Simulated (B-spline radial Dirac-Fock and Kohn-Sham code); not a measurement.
## No³⁺: non-radiative channels of the 1s vacancy

System: nobelium as No³⁺, configuration [Rn] 5f13, inside a Watson sphere of charge -3 and radius 2 Å (a model of the Madelung potential; inside it an electron's potential energy is raised by 21.6 eV).

Input file task.json (cfg lists n, l and occupation; rrms is the nuclear radius in fm):

```json
{"items": [{
  "Z": 102,
  "q": 3,
  "cfg": [[1, 0, 2], [2, 0, 2], [2, 1, 6], [3, 0, 2], [3, 1, 6], [3, 2, 10], [4, 0, 2], [4, 1, 6], [4, 2, 10], [4, 3, 14], [5, 0, 2], [5, 1, 6], [5, 2, 10], [5, 3, 13], [6, 0, 2], [6, 1, 6]],
  "A": 259,
  "rrms": 5.8989,
  "watson": [-3, 2.0],
  "do": ["binding", "quiet", "decay"],
  "holes": ["K", "L1", "L2", "L3", "M1", "M2", "M3", "M4", "M5", "N1", "N2", "N3", "N4", "N5", "N6", "N7"]
}]}
```

Run with: `python xray_run.py task.json out`

These are calculated numbers from a radial B-spline solver; the model is independent-particle radiative and Coulomb Auger rates from relativistic LDA hole-state orbitals, with Dirac-Fock energies. Kinetic energies are configuration averages from the vacuum level; the two-hole energies are estimated from single-hole states. The rates lack the Breit term, which in heavy atoms raises K-L1L1 and K-L1L2.

| transition | kinetic energy (eV) | width (meV) | share (%) |
| --- | --- | --- | --- |
| K-L1L1 | 90341.4 | 290 | 11.4 |
| K-L1L2 | 91315.6 | 503 | 19.9 |
| K-L2L2 | 92164.2 | 23.8 | 0.9 |
| K-L1L3 | 97783.6 | 191 | 7.5 |
| K-L2L3 | 98682.5 | 397 | 15.7 |
| K-L3L3 | 105136.2 | 107 | 4.2 |
| K-L1M1 | 112124.2 | 121 | 4.8 |
| K-L1M2 | 112545.4 | 120 | 4.7 |
| K-L2M1 | 113082.7 | 84.0 | 3.3 |
| K-L1M3 | 114101.1 | 49.5 | 2.0 |
| K-L2M3 | 115066.4 | 87.6 | 3.5 |
| K-L1N1 | 117785.5 | 33.3 | 1.3 |
| K-L1N2 | 117988.6 | 33.2 | 1.3 |
| K-L3M1 | 119498.6 | 30.1 | 1.2 |
| K-L3M2 | 119927.2 | 71.3 | 2.8 |
| K-L3M3 | 121486.1 | 47.1 | 1.9 |

The listed channels hold 86 % of the non-radiative rate. Summed by principal shells, of 2.53 eV in all: KLL 59.6 %, KLM 26.0 %, KLN 7.1 %, KMM 2.7 %, KLO 1.9 %, KMN 1.5 %.
